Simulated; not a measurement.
Input file for C2H7FOSSi (`CO[SiH](F)SC`):

```yaml
crystal:
  periodic: [false, false, false]
  atoms:
    - {symbol: C, position_ang: [1.990406, -0.600301, 1.475329]}
    - {symbol: O, position_ang: [0.835165, 0.189337, 1.678395]}
    - {symbol: Si, position_ang: [-0.471722, 0.279383, 0.730868]}
    - {symbol: F, position_ang: [-1.256193, -1.113619, 0.675415]}
    - {symbol: S, position_ang: [0.120066, 0.766732, -1.238330]}
    - {symbol: C, position_ang: [-1.452789, 0.452037, -2.097111]}
    - {symbol: H, position_ang: [2.790125, -0.192377, 2.094305]}
    - {symbol: H, position_ang: [1.803101, -1.635020, 1.774158]}
    - {symbol: H, position_ang: [2.309178, -0.585627, 0.429063]}
    - {symbol: H, position_ang: [-1.396126, 1.248773, 1.345502]}
    - {symbol: H, position_ang: [-1.281459, 0.678589, -3.148548]}
    - {symbol: H, position_ang: [-1.747108, -0.590848, -1.996354]}
    - {symbol: H, position_ang: [-2.242634, 1.102950, -1.722673]}
basis:
  gaussian: {orbitals: def2-TZVPP}
correlation: {method: ccsd_t}
```

```sh
$ dft run in.yaml --threads 2 --pin off --events-out ev --progress --plain --max-ram 32768MiB --backend cuda --devices 0, --max-vram 18GiB
```

Log, shortened:

```
Functional definition: HF
1808 factors; integrals over basis functions are off by at most 1.1e-3 eV
mean field evaluation 1: about -25597.6554 eV, gradient 4.3e1 eV
mean field evaluation 2: about -25598.0226 eV, gradient 4.3e1 eV
mean field evaluation 4: about -25601.8389 eV, gradient 4.3e0 eV
mean field evaluation 8: about -25601.9115 eV, gradient 3.3e-1 eV
mean field -25601.91196707 eV, -940.8529111905 hartree, gradient 7.2e-6 eV, S^2 0.000000; 0 other end points of the search recorded, 0 dependent functions left out
14 core orbitals not correlated: weight in the atoms' cores, before any rotation towards them, 1.000 or more for the frozen orbitals, at most 0.000 for the correlated occupied ones
reference -25601.91196707 eV, -940.8529111905 hartree; 19, 19 occupied and 273, 273 virtual orbitals, 1808 factors
second order -30.70681340 eV of doubles, -0.00000000 eV of singles
cycle   1  -31.21779654 eV  change   -5.1e-1 eV  update   1.2e-1
cycle   2  -31.92428558 eV  change   -7.1e-1 eV  update   3.3e-2
cycle   3  -32.08202991 eV  change   -1.6e-1 eV  update   1.7e-2
cycle   4  -32.06903790 eV  change    1.3e-2 eV  update   3.5e-3
cycle   5  -32.06724721 eV  change    1.8e-3 eV  update   1.6e-3
cycle   6  -32.06809086 eV  change   -8.4e-4 eV  update   4.9e-4
cycle   7  -32.06787392 eV  change    2.2e-4 eV  update   2.0e-4
cycle   8  -32.06776243 eV  change    1.1e-4 eV  update   5.8e-5
cycle   9  -32.06778237 eV  change   -2.0e-5 eV  update   2.4e-5
perturbative correction -1.19930851 eV, -0.0440737749 hartree
Total energy: -25635.17905795 eV, -942.0754542310 hartree
```

Run time 13 s (2 threads of an AMD EPYC 7R13 on a shared host and a share of an NVIDIA H100 80 GB); peak host memory 0.83 GiB.

Correlation energy per correlated electron: -0.875 eV. T1 diagnostic: 0.0114.
